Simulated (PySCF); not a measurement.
## A survey of 33S NMR shifts

- shieldings: GIAO PBE0/pcSseg-1
- GFN2-xTB structure
- code: PySCF 2.14.0 with density-fitted response routines
- one computed conformer, relativity neglected, fast rotation and ring inversion assumed for equivalent nuclei, isolated molecule

Shieldings were converted by a linear fit to measured shifts: 33S: δ = 158.28 − 0.937σ (rms 33.3 ppm, 20 shifts vs sulfate, solution or neat liquid). Occasional misses reach two or three times the rms, and more in compound classes unlike the fitted ones.

Q: Give the 33S shifts of `S[SiH2][SiH2]Nc1ccccc1`.

A: 
```csv
compound,environment,δ (ppm)
S[SiH2][SiH2]Nc1ccccc1,"sulfur bonded to Si, H",-600
```

Q: Match the shifts 61, -8, -575 ppm to `COC[P@H](=S)CP(C)C`, `CCC(C)(C)S(C)(=O)=O`, `CN(C)C(=S)c1ccccn1`.

A: 61: CN(C)C(=S)c1ccccn1 (thione sulfur); -8: CCC(C)(C)S(C)(=O)=O (sulfone sulfur); -575: COC[P@H](=S)CP(C)C (sulfur bonded to P).

Time and hardware: 4 timed runs behind this (PBE0/pcSseg-1 NMR shielding; inputs of 21 to 23 atoms) took 43 s to 3 min of wall time each, on one thread of Arm Neoverse N1 (where recorded). Some hosts were shared with other jobs, which can slow a run.
